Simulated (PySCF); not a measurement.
# Spin-rotation constants: SMILES C=CC1(C#N)C[Se]C1, C$_{6}$H$_{7}$NSe

Geometry:
```csv
atom,x (Å),y (Å),z (Å)
C1,2.036,-0.140,-0.716
C2,1.206,-0.100,0.309
C3,-0.267,0.200,0.193
C4,-0.398,1.640,0.243
N5,-0.493,2.779,0.282
C6,-0.967,-0.364,-1.059
Se7,-2.493,-1.090,-0.023
C8,-1.135,-0.464,1.279
H9,3.082,-0.351,-0.583
H10,1.710,0.040,-1.728
H11,1.557,-0.259,1.320
H12,-0.403,-1.168,-1.530
H13,-1.262,0.378,-1.800
H14,-1.538,0.214,2.031
H15,-0.638,-1.307,1.759
```

Method used: GIAO BHandHLYP/pcSseg-1 magnetisability, rotational g tensor and spin-rotation constants, non-relativistic, gas phase (PySCF). Geometry: GFN2-xTB.

The calculation is non-relativistic, which matters for the atoms heavier than Zn.

Question: Give the nuclear spin-rotation constants along the inertial axes (H = +C I·J) beside the isotropic shieldings.

Answer: Rotational constants 2.4522, 0.9481, 0.8030 GHz. A star marks the isotopologue with that one atom substituted, in its own axes.
```
atom  isotope  Caa (kHz)  Cbb (kHz)  Ccc (kHz)  mean (kHz)  σ (ppm)
  N5      14N      0.467      0.075      0.172       0.238    -39.6
  H9       1H     -0.010     -0.035     -0.072      -0.039     26.2
 H10       1H     -0.255     -0.112      0.070      -0.099     26.4
 H11       1H     -0.248     -0.111      0.076      -0.095     25.8
 H12       1H     -0.260      0.038     -0.080      -0.101     28.2
 H13       1H     -0.248     -0.074      0.009      -0.104     28.3
 H14       1H     -0.248      0.001     -0.058      -0.102     28.5
 H15       1H     -0.256     -0.027     -0.029      -0.104     28.3
  C1     13C*      0.691      0.227      0.315       0.411     59.6
  C2     13C*      0.760      0.251      0.371       0.461     33.8
  C3     13C*      0.399      0.182      0.126       0.235    149.0
  C4     13C*      0.921      0.090      0.368       0.460     57.7
  C6     13C*      0.359      0.164      0.153       0.225    149.9
 Se7    77Se*      6.087      1.665      0.525       2.759   1609.7
```
For the geometry as given, no vibrational averaging.

Question: How do the rotational constants and the g tensor change when H9, H10, H11, H12, H13, H14, H15 are replaced by deuterium?

Answer: Constants 2.1479, 0.8786, 0.7576 GHz; g -0.0227, -0.0116, -0.0130, against -0.0241, -0.0132, -0.0136 before.

The PySCF run behind this (15 atoms in its input) took 50 s on one thread of Arm Neoverse V1, with a peak memory of 0.87 GiB. The host was shared with other jobs, which can slow a run.
